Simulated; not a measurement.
Values are calculated unless marked as measured or tabulated.
Question: These are the eigenvalues of the occupied orbitals of an atom or ion with whole-number occupations (Ry). Code: a radial shooting solver on a logarithmic mesh with Libxc functionals. Model: Dirac Kohn-Sham, BLYP, spin-unpolarised, spherical densities, finite nucleus; Fermi nuclear charge, rms radius of each element as measured or else 0.836 A^(1/3) + 0.57 fm.

orbital  eigenvalue
1s1/2     -11839.59
2s1/2     -2332.650
2p1/2     -2265.089
2p3/2     -1708.477
3s1/2     -612.7444
3p1/2     -580.5386
3p3/2     -447.9673
3d3/2     -397.4318
3d5/2     -373.0309
4s1/2     -167.8695
4p1/2     -152.5206
4p3/2     -115.7555
4d3/2     -91.67964
4d5/2     -85.36523
4f5/2     -53.65379
4f7/2     -51.85053
5s1/2     -40.13675
5p1/2     -33.56501
5p3/2     -23.61614
5d3/2     -14.02138
5d5/2     -12.57203
6s1/2      -6.03251
6p1/2      -3.94778
6p3/2      -2.29238
5f5/2      -1.74892
5f7/2      -1.50427
7s1/2      -0.44019
6d3/2      -0.22726

Which element is it, and in what charge state? The configuration may be excited. Open shells, if any, fill j = l - 1/2 first.

Answer: Z = 105, dubnium, charge 0: Db in [Rn] 5f14 6d3 7s2. The list shows which subshells hold electrons but not how many an open one holds; the 1s level, -5919.8 hartree, gives Z - s = 108.8 by -(Z - s)^2/2, which with screening and relativity narrows Z to a few neighbours, and the depths of the outer levels then fix element, charge and occupations together.

The run behind this took 0.24 s of wall time on one thread (processor not recorded).
